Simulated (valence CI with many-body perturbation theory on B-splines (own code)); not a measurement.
**E1 line list for Og¹¹³⁺**

Computed by valence CI with perturbative core correlation (CI+MBPT): three valence electrons over a frozen Dirac-Fock core [He], a basis of 11 s, 11 p, 9 d, 7 f, 5 g, 2 h, 1 i functions for each j, with the one-electron correlation potential Σ1 (screened to all orders), the two-electron term Σ2, the three-electron term Σ3, Breit, model QED; selected single and double excitations, second order for the rest (own B-spline code, finite nucleus).

The last digits are not significant, and no measured levels were compared; by estimate large intervals hold to a few tenths of a per cent, small ones and those within an open d or f shell to about a per cent. The start configuration was taken from a lighter ion of the sequence.

Lines 101 to 150 of 292 in falling wavelength, among levels below 52852 eV, chosen from the strongest by gf and those to the six lowest levels. Wavelengths and rates use the calculated energies. Electric multipoles are in the length gauge, E1 and E2 with the static RPA response of the core. Weak lines are less certain than strong ones. Lines between different terms over intervals too small for the method are left out, as are lines whose strength nearly cancels. The highest levels of a list are the least certain.

Levels are named by their leading jj configuration (3d3/2^4 stands for four electrons in 3d with j = 3/2), which in mixed levels can hold well under half, so a name can repeat and another be missing. Letters in brackets count levels of one name in rising energy.

| λ vac (nm) | Upper | Lower | A (s⁻¹) | S (a.u.) |
| --- | --- | --- | --- | --- |
| 0.1291 | (2s 2p1/2 4f5/2) J=7/2 | (2s 2p1/2 3d3/2) J=5/2 | 2.35e+15 | 2.00e-02 |
| 0.1291 | (2s^2 4f5/2) J=5/2 | (2s^2 3d3/2) J=3/2 | 2.27e+15 | 1.44e-02 |
| 0.1291 | (2s 2p1/2 4f5/2) J=5/2 [b] | (2s 2p1/2 3d3/2) J=5/2 | 3.86e+14 | 2.46e-03 |
| 0.1288 | (2s 2p1/2 4f5/2) J=5/2 [b] | (2s 2p1/2 3d3/2) J=3/2 [a] | 1.53e+14 | 9.65e-04 |
| 0.1285 | (2s 2p1/2 4d5/2) J=3/2 | (2s 2p1/2 3p3/2) J=1/2 | 4.82e+14 | 2.02e-03 |
| 0.1285 | (2p1/2^2 4d5/2) J=5/2 | (2p1/2^2 3p3/2) J=3/2 | 1.14e+15 | 7.16e-03 |
| 0.1285 | (2s 2p1/2 4d5/2) J=3/2 | (2s 2p1/2 3p3/2) J=3/2 [b] | 1.43e+14 | 6.00e-04 |
| 0.1284 | (2s 2p1/2 4d5/2) J=5/2 [b] | (2s 2p1/2 3p3/2) J=3/2 [b] | 9.37e+14 | 5.88e-03 |
| 0.1283 | (2s 2p1/2 4d5/2) J=5/2 [a] | (2s 2p1/2 3p3/2) J=3/2 [a] | 1.13e+15 | 7.06e-03 |
| 0.1283 | (2p1/2^2 4p3/2) J=3/2 | (2s 2p1/2 3p3/2) J=1/2 | 3.76e+14 | 1.57e-03 |
| 0.1282 | (2s 2p1/2 4d5/2) J=7/2 | (2s 2p1/2 3p3/2) J=5/2 | 1.15e+15 | 9.57e-03 |
| 0.1281 | (2s 2p1/2 4d5/2) J=5/2 [b] | (2s 2p1/2 3p3/2) J=5/2 | 1.77e+14 | 1.10e-03 |
| 0.1281 | (2s^2 4d5/2) J=5/2 | (2s^2 3p3/2) J=3/2 | 1.15e+15 | 7.13e-03 |
| 0.1037 | (2s 2p1/2 4p1/2) J=3/2 | (2s 2p1/2 3s) J=1/2 [b] | 3.24e+14 | 7.13e-04 |
| 0.1032 | (2p1/2^2 4p1/2) J=1/2 | (2p1/2^2 3s) J=1/2 | 9.38e+14 | 1.02e-03 |
| 0.1028 | (2s 2p1/2 4p1/2) J=1/2 [a] | (2s 2p1/2 3s) J=1/2 [a] | 6.99e+14 | 7.49e-04 |
| 0.1027 | (2s 2p1/2 4p1/2) J=3/2 | (2s 2p1/2 3s) J=3/2 | 5.38e+14 | 1.15e-03 |
| 0.1026 | (2s^2 4p1/2) J=1/2 | (2s^2 3s) J=1/2 | 9.45e+14 | 1.01e-03 |
| 0.1024 | (2s 2p1/2 4p1/2) J=1/2 [b] | (2s 2p1/2 3s) J=3/2 | 7.56e+14 | 8.02e-04 |
| 0.08927 | (2p1/2^2 4d3/2) J=3/2 | (2p1/2^2 3p1/2) J=1/2 | 5.21e+14 | 7.32e-04 |
| 0.08915 | (2s^2 4d3/2) J=3/2 | (2s^2 3p1/2) J=1/2 | 4.63e+14 | 6.48e-04 |
| 0.08909 | (2s 2p1/2 4d3/2) J=3/2 [a] | (2s 2p1/2 3p1/2) J=1/2 [a] | 4.87e+14 | 6.80e-04 |
| 0.08902 | (2s 2p1/2 4d3/2) J=5/2 | (2s 2p1/2 3p1/2) J=3/2 | 5.45e+14 | 1.14e-03 |
| 0.08184 | (2s^2 2p3/2) J=3/2 | (2s 2p1/2^2) J=1/2 | 4.63e+13 | 5.01e-05 |
| 0.07888 | (2s 2p1/2 2p3/2) J=3/2 [a] | (2s^2 2p1/2) J=1/2 | 1.33e+13 | 1.29e-05 |
| 0.07858 | (2s 2p3/2^2) J=5/2 | (2s^2 2p3/2) J=3/2 | 5.79e+14 | 8.32e-04 |
| 0.07840 | (2p1/2 2p3/2^2) J=3/2 | (2s 2p1/2 2p3/2) J=1/2 | 1.51e+15 | 1.43e-03 |
| 0.07836 | (2p1/2 2p3/2^2) J=3/2 | (2s 2p1/2 2p3/2) J=3/2 [b] | 2.08e+14 | 1.98e-04 |
| 0.07833 | (2p1/2 2p3/2^2) J=5/2 | (2s 2p1/2 2p3/2) J=3/2 [b] | 1.85e+15 | 2.64e-03 |
| 0.07807 | (2p1/2 2p3/2 3s) J=3/2 [b] | (2s 2p1/2 3s) J=1/2 [b] | 1.36e+15 | 1.27e-03 |
| 0.07806 | (2p1/2 2p3/2 3s) J=1/2 | (2s 2p1/2 3s) J=1/2 [b] | 1.24e+15 | 5.82e-04 |
| 0.07792 | (2p3/2^3) J=3/2 | (2s 2p3/2^2) J=3/2 | 3.69e+15 | 3.45e-03 |
| 0.07790 | (2p3/2^3) J=3/2 | (2s 2p3/2^2) J=1/2 | 9.03e+14 | 8.43e-04 |
| 0.07789 | (2s 2p1/2 2p3/2) J=3/2 [b] | (2s^2 2p1/2) J=1/2 | 2.45e+15 | 2.29e-03 |
| 0.07788 | (2p1/2^2 2p3/2) J=3/2 | (2s 2p1/2^2) J=1/2 | 1.80e+15 | 1.68e-03 |
| 0.07788 | (2p1/2 2p3/2 3p1/2) J=5/2 | (2s 2p1/2 3p1/2) J=3/2 | 1.84e+15 | 2.57e-03 |
| 0.07788 | (2p1/2 2p3/2 3p1/2) J=3/2 | (2s 2p1/2 3p1/2) J=3/2 | 8.29e+14 | 7.73e-04 |
| 0.07785 | (2s 2p1/2 2p3/2) J=1/2 | (2s^2 2p1/2) J=1/2 | 2.51e+15 | 1.17e-03 |
| 0.07779 | (2p1/2 2p3/2 3p1/2) J=3/2 | (2s 2p1/2 3p1/2) J=1/2 [a] | 1.02e+15 | 9.50e-04 |
| 0.07778 | (2p1/2 2p3/2 3p1/2) J=1/2 | (2s 2p1/2 3p1/2) J=1/2 [a] | 1.64e+15 | 7.60e-04 |
| 0.07772 | (2p1/2 2p3/2^2) J=1/2 | (2s 2p1/2 2p3/2) J=1/2 | 1.25e+15 | 5.80e-04 |
| 0.07768 | (2p1/2 2p3/2^2) J=1/2 | (2s 2p1/2 2p3/2) J=3/2 [b] | 2.53e+15 | 1.17e-03 |
| 0.07767 | (2p1/2 2p3/2 3s) J=5/2 | (2s 2p1/2 3s) J=3/2 | 1.80e+15 | 2.49e-03 |
| 0.07759 | (2s 2p3/2 3p1/2) J=1/2 | (2s^2 3p1/2) J=1/2 | 2.23e+15 | 1.03e-03 |
| 0.07758 | (2p1/2 2p3/2 3s) J=3/2 [a] | (2s 2p1/2 3s) J=1/2 [a] | 1.62e+15 | 1.49e-03 |
| 0.07756 | (2s 2p3/2 3p1/2) J=3/2 [b] | (2s^2 3p1/2) J=1/2 | 2.09e+15 | 1.92e-03 |
| 0.07754 | (2s 2p3/2 3s) J=1/2 | (2s^2 3s) J=1/2 | 2.36e+15 | 1.08e-03 |
| 0.07753 | (2p1/2 2p3/2 3s) J=3/2 [b] | (2s 2p1/2 3s) J=3/2 | 4.90e+14 | 4.51e-04 |
| 0.07751 | (2p1/2 2p3/2^2) J=3/2 | (2s 2p1/2 2p3/2) J=5/2 | 1.92e+14 | 1.77e-04 |
| 0.07748 | (2p1/2 2p3/2^2) J=5/2 | (2s 2p1/2 2p3/2) J=5/2 | 1.75e+15 | 2.41e-03 |

The run behind this took 1.8 min of wall time on one thread of Arm Neoverse V1. The host was shared with other jobs.
